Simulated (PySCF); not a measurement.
## Ionisation energy of Th(49+) by level of theory

Th(49+) [Kr] 4d5 [4d3/2^4 4d5/2^1, M_J = 5/2] → Th(50+) [Kr] 4d4 [4d3/2^4, M_J = 0], as a difference of total energies. Computed with PySCF 2.14 in an uncontracted even-tempered set (16 s from 7.1 bohr⁻², ratio 2.8; 14 p from 9.3 bohr⁻², ratio 2.8; 9 d from 9.3 bohr⁻², ratio 2.8; 3 f from 36 bohr⁻², ratio 3), with the two-component X2C-1e Hamiltonian. Correlated levels: [Ar] 3d10 frozen; the 90 highest virtual spinors dropped. "Screened" scales the spin-orbit matrix elements by Boettger's factors to mimic the two-electron term; Breit and QED terms are absent.

```csv
method,ionisation energy (eV)
GHF (spin-free),2772.3
GMP2 (spin-free),2772.1
GHF (screened spin-orbit),2737.7
GMP2 (screened spin-orbit),2737.5
```

Breit and QED terms and the two-electron picture change are absent.

The spin-free rows relax to the high-spin LS determinant and lack the spin-orbit shift.

The labels give the starting determinants; with spin-orbit coupling the two ends relaxed to ⟨J²⟩ = 8.75, ⟨L²⟩ = 6.97, ⟨S²⟩ = 2.79 and ⟨J²⟩ = 0.00, ⟨L²⟩ = 2.60, ⟨S²⟩ = 2.60.

For comparison: 2737 ± 4 eV (theoretical estimate listed by NIST; NIST Atomic Spectra Database, ionization energies).
